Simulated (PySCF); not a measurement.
Fill in the blanks.

C8H6.
Cartesian coordinates in Å at the GFN2-xTB level; atoms count from 1:
```
atom  x, y, z in Å
C1     2.3985    0.3991    1.9585
C2     1.5771    0.1573    1.1126
C3     0.6552   -0.1375    0.1103
C4    -0.6551    0.1377   -0.0972
C5    -1.6417    0.8283    0.6037
C6    -2.5181    1.4170    1.1816
C7    -0.6995   -0.5942   -1.4177
C8     0.7987   -0.9057   -1.1823
H9     3.1029    0.6185    2.7038
H10   -3.2715    1.9333    1.6971
H11   -1.3546   -1.4643   -1.4371
H12   -0.9114    0.0326   -2.2832
H13    1.0382   -1.9622   -1.0664
H14    1.4807   -0.4604   -1.9058
```

```json
{"property": "point group of the GFN2-xTB geometry", "level": "GFN2-xTB", "value": "C2v"}
{"property": "rotational constants A, B, C of the GFN2-xTB geometry", "level": "GFN2-xTB", "value": "2.810, 1.819, 1.120 GHz"}
{"property": "dipole moment", "level": "B3LYP/def2-SVPD", "value": "0.56 D"}
{"property": "HOMO energy", "level": "B3LYP/def2-SVPD", "value": "-6.38 eV"}
{"property": "LUMO energy", "level": "B3LYP/def2-SVPD", "value": "?"}
{"property": "lowest singlet excitation", "level": "TDDFT B3LYP/def2-SVPD", "value": "4.58 eV (271 nm, f = 0.416)"}
{"property": "lowest triplet excitation (Tamm–Dancoff)", "level": "TDA B3LYP/def2-SVPD", "value": "2.71 eV"}
{"property": "static isotropic polarisability", "level": "B3LYP/def2-SVPD", "value": "99.7 au"}
{"property": "electronic spatial extent ⟨r²⟩ about the centre of nuclear charge", "level": "B3LYP/def2-SVPD", "value": "1017 bohr²"}
{"property": "13C chemical shifts (computed TMS as zero) by class", "level": "GIAO PBE0/pcSseg-1", "value": "?"}
{"property": "1H chemical shifts (computed TMS as zero) by class", "level": "GIAO PBE0/pcSseg-1", "value": "3.20 (H9/H10), 2.60 (H11/H12/H13/H14) ppm"}
{"property": "largest of the computed one-bond spin–spin couplings (means over like bonds)", "level": "B3LYP/pcJ-1, spin–dipole term left out", "value": "?"}
```

Gas-phase values; electronic properties from PySCF, density fitting. Geometry: GFN2-xTB; no solvent, vibrations or thermal averaging.

The largest of the computed one-bond spin–spin couplings (means over like bonds)?

13C–1H +267.4 (C1–H9 and 1 like it), 13C–13C +199.2 (C1–C2 and 1 like it), 13C–1H +146.1 (C7–H11 and 3 like it), 13C–13C +107.0 (C2–C3 and 1 like it), 13C–13C +69.8 (C3–C4), 13C–13C +36.9 (C3–C8 and 1 like it), 13C–13C +29.0 (C7–C8) Hz.

The LUMO energy?

-1.74 eV.

What are the 13C chemical shifts (computed TMS as zero) by class?

142.1 (C3/C4), 96.1 (C1/C6), 82.6 (C2/C5), 33.5 (C7/C8) ppm.

In atomic units the dipole is 0.22 e·bohr (1 au = 2.5417 D). The largest Löwdin shares of the HOMO are 0.17 on C4, 0.17 on C3, 0.16 on C1 and 0.16 on C6. The 8 singlets span 4.58 to 6.70 eV, and their oscillator strengths add up to 0.48.

Wall-clock times with 14 atoms in the input: PBE0/pcSseg-1 NMR shielding, 14 s on one thread of Arm Neoverse V2; TDDFT B3LYP/def2-SVPD, 29 s on one thread (processor not recorded); B3LYP/pcJ-1 indirect spin-spin coupling, 36 s on one thread of Intel Xeon 6975P-C. Each time covers all that its run computed. Some hosts were shared with other jobs.
